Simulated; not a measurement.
Values are calculated unless marked as measured or tabulated.
Trend from O3+ to Po3+: ionisation energy by Delta-SCF between NIST ground configurations, and size. Code: a radial shooting solver on a logarithmic mesh with Libxc functionals. Model: Dirac Kohn-Sham, PBE, spin-unpolarised, spherical densities, finite nucleus; open shells are shared between the two j in proportion to 2j + 1; Fermi nuclear charge, rms radius of each element as measured or else 0.836 A^(1/3) + 0.57 fm.

| species | configuration | IE (eV) | NIST (eV) | kind | r at 0.001 e/bohr^3 (bohr) |
|---|---|---|---|---|---|
| O3+ | [He] 2s2 2p1 | 76.904 | 77.414 | exp. | 2.34 |
| S3+ | [Ne] 3s2 3p1 | 46.798 | 47.22 | semi-emp. | 3.11 |
| Se3+ | [Ar] 3d10 4s2 4p1 | 42.192 | 42.947 | exp. | 3.28 |
| Te3+ | [Kr] 4d10 5s2 5p1 | 36.520 | 37.416 | exp. | 3.61 |
| Po3+ | [Hg] 6p1 | 34.887 | 36 | theory | 3.68 |

Reference values: NIST Atomic Spectra Database (exp. = measured, semi-emp. = semi-empirical, theory = theoretical value adopted there). Spin polarisation and multiplet splitting are left out, so open shells lie too high by an amount that depends on their filling. Sharing an open shell by 2j + 1 raises it above the true ground level by a part of the spin-orbit splitting, which enters the differences from NIST.

Beside tabulated values, note that spin-unpolarised runs miss the spin-polarisation part of the exchange energy of open shells.

Timing: 10 timed runs behind this took 0.04 to 0.25 s of wall time each (median 0.13 s), on one thread (processor not recorded).
